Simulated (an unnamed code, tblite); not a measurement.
Removing and adding an electron: Co(OMe)2 (C2H6CoO2). The state is a quartet with charge 0. Geometry: r2SCAN-D4/def2-SVP. The unnamed code, gas phase; energy differences of separate SCF runs; the oxidised species was run as a quintet alone; the reduced species was run as a triplet alone.

```tsv
atom	x (Å)	y (Å)	z (Å)
Co1	0.0351	-0.0012	0.0183
O2	-0.7564	-0.2018	1.5144
C3	-1.4257	-0.3601	2.7046
H4	-2.2485	-1.0979	2.6140
H5	-1.8737	0.5938	3.0496
H6	-0.7482	-0.7167	3.5067
O7	0.8154	0.2003	-1.4835
C8	1.4170	0.3603	-2.7092
H9	0.6931	0.7014	-3.4768
H10	1.8602	-0.5893	-3.0715
H11	2.2318	1.1112	-2.6665
```

The xTB rows come from tblite. Correlated methods freeze 9 core orbitals; core or outer-core shells of Co are correlated, in sets that lack core-valence functions. The rows differ in basis, and correlated rows in double-zeta sets carry the largest basis error. In CCSD on the charge 1 quintet the largest single amplitude is 0.22, so its Hartree–Fock determinant may place the open shell otherwise than the density functionals do.

| level | −HOMO (eV) | vertical IE (eV) | −LUMO (eV) | vertical EA (eV) | HOMO–LUMO gap (eV) | IE − EA (eV) | remarks |
| --- | --- | --- | --- | --- | --- | --- | --- |
| GFN1-xTB | – | 15.05 | – | 6.68 | – | 8.37 | – |
| GFN2-xTB | – | 13.25 | – | 5.84 | – | 7.41 | – |
| HF/def2-SVP | – | 8.68 | – | – | – | – | – |
| PBE-D4/def2-TZVP | 4.96 | 8.02 | 4.47 | – | 0.49 | – | – |
| PBE-D4/def2-TZVPD | 5.02 | – | 4.54 | 0.98 | 0.48 | – | HOMO above zero (-1 triplet) |
| r2SCAN-D4/def2-TZVP | 5.32 | 7.99 | 3.70 | – | 1.61 | – | – |
| r2SCAN-D4/def2-TZVPD | 5.36 | – | 3.75 | 0.76 | 1.61 | – | HOMO above zero (-1 triplet) |
| PBE0-D4/def2-TZVP | 7.04 | 8.32 | 2.11 | – | 4.93 | – | – |
| PBE0-D4/def2-TZVPD | 7.08 | – | 2.15 | 0.76 | 4.93 | – | HOMO above zero (-1 triplet) |
| MP2/def2-SVP | – | 8.49 | – | – | – | – | – |
| CCSD/def2-SVP | – | 8.39 | – | – | – | – | – |
| CCSD(T)/def2-SVP | – | 8.08 | – | – | – | – | – |

   A HOMO above zero means that the electron is unbound at that level or that self-interaction error raises the level; the energy of removing that electron tells which. HOMO and LUMO are the levels of the spin that leaves or enters (xTB has no such levels and no spin-polarisation term). Other spin states of the ions may lie lower, which would lower the ionisation energy or raise the affinity. Raw xTB energy differences between charge states are shifted by several eV; the methods need an empirical correction for them.

Cost: timed runs behind this (inputs of 11 atoms), on AMD EPYC 9R14. Among them: PBE-D4/def2-TZVPD single point in the unnamed code (2 runs), 7.5 to 13 s each on 4 threads; PBE0-D4/def2-TZVPD single point in the unnamed code (2 runs), 17 to 25 s each on 4 threads; PBE-D4/def2-TZVP single point in the unnamed code (2 runs), 7.5 to 44 s each on 4 threads; PBE0-D4/def2-TZVP single point in the unnamed code (2 runs), 47 to 51 s each on 4 threads; CCSD(T)/def2-SVP single point in the unnamed code (2 runs), 54 to 56 s each on 4 threads. The times give a sense of scale, and aren't a controlled comparison. The hosts were shared, so the times are rough. The unnamed code was a development build.
